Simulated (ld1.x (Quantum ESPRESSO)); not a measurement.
**Building the ultrasoft potential for terbium (PBEsol, fully relativistic).**

- Element: terbium
- Generator: ld1.x (Quantum ESPRESSO) 7.5
- Type: ultrasoft
- Functional: PBEsol
- Relativity: fully relativistic
- Frozen core: [Kr] 4d10
- Valence charge: 19
- Reference configuration: 4f9 5s2 5p6 5d0 6s2 6p0
- Partial waves: 5s (bound): rcut 2.30, rcutus 2.60 bohr; 6s (bound): rcut 2.30, rcutus 2.60 bohr; 5p (bound): rcut 2.10, rcutus 2.40 bohr; 6p (bound, empty): rcut 2.10, rcutus 2.40 bohr; 5d (bound, empty): rcut 2.80, rcutus 3.00 bohr; 5d channel at 1.25 Ry: rcut 2.80, rcutus 3.00 bohr; 4f (bound): rcut 1.20, rcutus 1.55 bohr; 4f channel at 2.65 Ry: rcut 1.20, rcutus 1.55 bohr
- Local potential: all-electron potential smoothed inside 1.95 bohr (lloc = -1)
- Core correction: none
- Augmentation charge: PSQ, radius 0.85 bohr

Open shells are filled in proportion to 2j + 1 (rel_dist='average').

(1) Is the overlap operator S = 1 + Σ q|β⟩⟨β| positive definite (Bessel basis up to 400 Ry)?

Answers

(1) No: its lowest eigenvalue is -0.962, in the d3/2 channel, so the generalised eigenproblem breaks down once the basis is large enough.

Its largest configuration-test error is +0.5 meV (4f9 5s2 5p6 5d0 6s0 6p0). Test run stopped at test 3 of 7 (negative rho).

A Bessel basis up to 400 Ry misses an occupied level by 0.03 Ry, so cutoffs and ghosts were not judged. Its overlap operator is not positive definite in a basis up to 400 Ry (lowest eigenvalue p1/2 -0.20, p3/2 -0.07, d3/2 -0.96, d5/2 -0.70), so the file is unfit for use: the generalised eigenproblem breaks down once the basis is large enough, and its test numbers describe a broken file.

Cost: the run behind this took 2.7 s on one thread (processor not recorded).
